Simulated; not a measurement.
Program: an electronic-structure code. Geometries: PBE0-D4/def2-TZVP. ΔE: electronic, gas phase. CCSD(T)/CBS is the MP2 limit (def2-TZVPP, def2-QZVPP) plus CCSD(T) − MP2 in def2-TZVPP, frozen cores. This one scheme is used for every species. Functionals use def2-TZVPP. Each species was taken in one conformer, which may not be the lowest.

`BOC(C)[SiH3]` + H₂ → `BOC[SiH3]` + CH₄  (hydrogenolysis of a C–C bond)

Question: Is it downhill or uphill in electronic energy at CCSD(T)/CBS, and by how much? (Best estimate.)

Answer: Computed: Downhill: ΔE = -56.8 kJ/mol.

Question: What do these levels give: PBE, CCSD/def2-TZVPP, MP2/def2-QZVPP, HF/CBS(def2), MP2/CBS(def2), CCSD/CBS(def2)? (An estimate is asked.)

Answer: Computed: PBE -63.3, CCSD/def2-TZVPP -62.5, MP2/def2-QZVPP -53.5, HF/CBS(def2) -80.2, MP2/CBS(def2) -53.0, CCSD/CBS(def2) -61.3 kJ/mol.

Largest T1 diagnostic among the species: 0.014.

The D4 term adds +10.8 kJ/mol with B3LYP and +6.0 kJ/mol with PBE0; it sums over pairs of atoms, weighted by their polarisabilities, and B3LYP, whose exchange is more repulsive, gets the larger term. In def2-TZVPP, CCSD(T) changes the Hartree–Fock value by +22.2 kJ/mol (the triples alone add +4.5 kJ/mol) and MP2 changes it by +26.0 kJ/mol.

B3LYP here is the variant with VWN-RPA as its local correlation; programs differ in this.

Wall times of runs on species here (2 to 14 atoms): PBE0-D4/def2-TZVPP single point (4 runs), 0.05 to 3.6 s each; CCSD(T)/def2-TZVPP single point (4 runs), 0.1 s to 7.7 min each. They ran on 2 to 4 threads of Arm Neoverse V1 or Arm Neoverse V2 (where recorded). Some hosts were shared, and the program was a development build.
